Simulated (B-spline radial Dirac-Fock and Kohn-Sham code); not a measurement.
**EELS cross sections of the Ts N1 (4s) edge**

System: the free tennessine atom in the configuration 1s2 2s2 2p6 3s2 3p6 3d10 4s2 4p6 4d10 4f14 5s2 5p6 5d10 5f14 6s2 6p6 6d10 7s2 7p5 (predicted ground configuration). Calculated with a radial finite-basis atomic code, using the first Born approximation with generalised oscillator strengths from a Dirac-Hartree-Slater potential (longitudinal and transverse terms; continuum final states only, so no white lines or fine structure). The edge is taken at 3621.2 eV (orbital energy of the model).

Partial cross sections σ(β, Δ) in barn, integrated over a window Δ above the edge and up to the collection semi-angle β, for parallel illumination:

| E₀ (kV) | β (mrad) | Δ = 25 eV | Δ = 50 eV | Δ = 100 eV | Δ = 200 eV | Δ = 300 eV |
| --- | --- | --- | --- | --- | --- | --- |
| 60 | 50 | 1.02 | 2.04 | 4.01 | 7.66 | 11.0 |
| 60 | 100 | 2.30 | 4.70 | 9.44 | 18.0 | 25.9 |
| 80 | 5 | 0.0240 | 0.0476 | 0.0928 | 0.176 | 0.249 |
| 80 | 100 | 2.27 | 4.71 | 9.57 | 18.3 | 26.3 |
| 100 | 5 | 0.0302 | 0.0600 | 0.117 | 0.221 | 0.314 |
| 100 | 10 | 0.113 | 0.224 | 0.438 | 0.830 | 1.18 |
| 100 | 50 | 1.14 | 2.28 | 4.50 | 8.62 | 12.4 |
| 100 | 100 | ? | ? | ? | ? | ? |
| 120 | 50 | 1.17 | 2.34 | 4.62 | 8.85 | 12.7 |
| 120 | 100 | 2.19 | 4.68 | 9.75 | 18.6 | 26.7 |
| 200 | 5 | 0.0642 | 0.128 | 0.249 | 0.471 | 0.669 |
| 200 | 50 | 1.22 | 2.48 | 4.95 | 9.50 | 13.7 |
| 200 | 100 | 2.07 | 4.66 | 10.1 | 19.2 | 27.5 |
| 300 | 100 | 1.97 | 4.58 | 10.2 | 19.3 | 27.8 |

Task: Give the row for 100 kV and 100 mrad.

Result: 2.23 b for 25 eV, 4.70 b for 50 eV, 9.66 b for 100 eV, 18.4 b for 200 eV, 26.5 b for 300 eV.
